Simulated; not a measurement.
Reactions of `C[Te][SiH2]O`.

Program: an electronic-structure code. Geometries: PBE0-D4/def2-TZVP. ΔE: electronic, gas phase. CCSD(T)/CBS adds triple-zeta CCSD(T) − MP2 to the extrapolated MP2 energy (def2 sets, frozen cores). This one scheme is used for every species, atoms too. Functionals use def2-TZVPP. No spin–orbit coupling; open shells (•) take unrestricted orbitals. Spin–orbit coupling would lower the free atoms: a little for C, O, Si; strongly for Te. Elements past krypton have def2 core potentials. Bonds to As, Te are less sure, by a few kJ/mol each and by 10 to 20 or more in all where they break to atoms, as the def2 sets lack core-valence functions. Scalar relativity is left out up to krypton. Each species was taken in one conformer, which may not be the lowest.

```
                                                                 reaction  PBE-D4 (eV)  CCSD(T)/CBS(def2) (eV)
                               `C[Te][SiH2]O` + H₂ → CH₄ + `O[SiH2][TeH]`        -0.70                   -0.67
                          `C[Te][SiH2]O` + `C=N` → `C[Te]C=N` + `O[SiH3]`         0.76                    0.82
`C[Te][SiH2]O` + `N[SiH](F)[SiH2]F` → `C[Te][SiH](N)F` + `O[SiH2][SiH2]F`         0.05                    0.02
                        `C[Te][SiH2]O` + `OBO` → `C[Te]B(O)O` + `O[SiH3]`         0.28                    0.24
  `C[Te][SiH2]O` + `CC[SiH2][SiH2]F` → `O[SiH2][SiH2][SiH2]F` + `CC[Te]C`         0.77                    0.81
                            `C[Te][SiH2]O` + `CC` → `CC[Te]C` + `O[SiH3]`         1.05                    0.95
       `C[Te][SiH2]O` + `C=C(C)C(=O)O` → `C=C(C)C(=O)OC` + `O[SiH2][TeH]`         0.42                    0.46
        `C[Te][SiH2]O` + `[SiH3][SiH3]` → `C[Te][SiH2][SiH3]` + `O[SiH3]`        -0.01                   -0.05
                              `C[Te][SiH2]O` → C• + 6 H• + O• + Si• + Te•        35.02                   35.01
                   `C[Te][SiH2]O` + `O[AsH2]` → `C[Te][AsH]O` + `O[SiH3]`        -0.16                   -0.11
```

Largest T1 diagnostic: 0.014, for `C=C(C)C(=O)O`.

Wall-clock times of runs on species here (2 to 15 atoms): PBE-D4/def2-TZVPP single point (22 runs), 0.1 to 7 s each on 2 to 4 threads, plus one NVIDIA H100 GPU for one of the runs; CCSD(T)/def2-TZVPP single point (22 runs), 0.1 s to 15 min each on 2 to 4 threads, plus one NVIDIA H100 GPU for 3 of the runs. They ran on various AMD EPYC, Arm Neoverse and Intel Xeon processors (where recorded). Some hosts and some GPUs were shared, so the times are rough. The program was a development build.
